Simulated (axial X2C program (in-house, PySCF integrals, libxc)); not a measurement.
**DsCl with a deliberately poor setting**

Computed with an in-house all-electron X2C program for linear molecules (integrals from PySCF).

Input:
```json
{"zs": [110, 17], "q": 0, "bas": ["dyall-v2z", "dyall-v2z"], "levels": ["PBE0", "HF", "TPSS", "PW91"], "cc": false, "r0": 2.27, "npts": 10, "nst": 2, "ntry": 6, "opt": {"maxit": 3}}
```
```bash
python so2c.py task.json out
```

Keys: zs atomic numbers; q charge; bas basis sets; levels methods; cc coupled cluster on or off; r0 starting distance in Å; npts points on the curve; nst determinants followed; ntry starts of the search; maxit SCF iteration limit on the curve. HF also brings MP2.

**Question.** One numerical setting was spoiled on purpose. Which, and what came out?

**Answer.** Too few iterations allowed. States: spin-free M_S = 1/2, Λ = 2; 2c Ω = 5/2. The apparent results, which are not to be taken for properties of DsCl:

```tsv
Hamiltonian	level	points converged	Re (Å)	ωe (cm⁻¹)	De (eV)	curve-fit residual (μEh)
spin-free	PBE0	1 of 10	n/a	n/a	n/a	n/a
spin-free	HF	0 of 10	n/a	n/a	n/a	n/a
spin-free	TPSS	0 of 10	n/a	n/a	n/a	n/a
spin-free	PW91	0 of 10	n/a	n/a	n/a	n/a
2c	PBE0	1 of 10	n/a	n/a	n/a	n/a
2c	HF	0 of 10	n/a	n/a	n/a	n/a
2c	TPSS	0 of 10	n/a	n/a	n/a	n/a
2c	PW91	0 of 10	n/a	n/a	n/a	n/a
```

Time and hardware: 9 timed runs behind this (inputs of 2 atoms; 8 unconverged or failed) lasted 2.9 to 32 s of wall time each (median 5.4 s), on one thread of Intel Xeon at 2.3 GHz. The hosts were shared, so the times are rough.
